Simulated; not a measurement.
def2 core potentials replace the inner electrons of Sn.

football cage [(HSn)11(2,2,2-trifluoroethylSn)O14(OH)6]2+, six-coordinate site (charge 2, multiplicity 1)

These are PBE0-D3(BJ)/def2-SVP // PBE-D3(BJ)/def2-SVP values and carry that method's errors.

```
Quantity                                        Value
--------------------------------------  -------------
HOMO                                        -13.43 eV
LUMO                                         -7.53 eV
HOMO–LUMO gap                                 5.90 eV
vertical electron affinity (Delta-SCF)        6.51 eV
total energy                            -4460.3746 Ha
```

```xyz
56

Sn     2.7703     0.0817    -0.6538
Sn     1.1419     2.9159    -0.2188
Sn    -2.1213     2.9218    -0.6517
Sn    -3.7515     0.0994    -0.1949
Sn    -2.1244    -2.7298    -0.6284
Sn     1.1376    -2.7409    -0.2200
O      2.1138     1.4333     0.8767
O     -0.6324     3.0001     0.8747
O     -2.9393     1.6865     0.8880
O     -2.9227    -1.4693     0.8973
O     -0.6273    -2.8049     0.8931
O      2.0335    -1.2127     0.8575
Sn     1.4685     0.1162     2.4447
Sn    -1.4807     1.8193     2.4638
Sn    -1.4603    -1.5960     2.4722
O     -0.5036     0.1223     1.6430
O      0.4623     1.7529     3.4201
O     -2.3428     0.1091     3.4577
O      0.4427    -1.4664     3.4995
O      1.9407     1.6521    -1.7436
O     -0.3486     2.9864    -1.7455
O     -3.0723     1.4147    -1.7307
O     -3.0792    -1.2351    -1.7222
O     -0.3571    -2.8131    -1.7332
O      1.9545    -1.4987    -1.7537
Sn     0.4868     1.7857    -3.3258
Sn    -2.4686     0.0819    -3.3120
Sn     0.4872    -1.6250    -3.3233
O     -0.4953     0.0814    -2.5058
O     -1.4347     1.6967    -4.2989
O     -1.4363    -1.5340    -4.2961
O      1.3566     0.0787    -4.3171
H      4.4704     0.0804    -0.8054
H      1.9919     4.3932    -0.0942
H     -2.9703     4.3971    -0.8012
H     -5.4542     0.0964    -0.0514
H     -2.9781    -4.2043    -0.7594
H      1.9980    -4.2075    -0.0579
H     -2.1789     3.0522     3.4313
H     -2.1671    -2.8302     3.4324
H      0.7424     2.2464     4.2141
H     -3.0159     0.1006     4.1651
H      0.9488    -2.2402     3.8203
H      1.2002     3.0158    -4.2867
H     -3.8963     0.0832    -4.2644
H      1.1864    -2.8641    -4.2831
H     -1.7843     2.2982    -4.9840
H     -1.7939    -2.1484    -4.9656
H      2.0823     0.0772    -4.9705
C      3.2682     0.0903     3.6594
C      4.1396    -1.1062     3.3548
F      4.6730    -1.0266     2.1060
F      5.1513    -1.2263     4.2235
F      3.4134    -2.2680     3.4089
H      2.9444     0.0543     4.7172
H      3.8301     1.0256     3.4780
```
Charge +2, spin multiplicity 1.
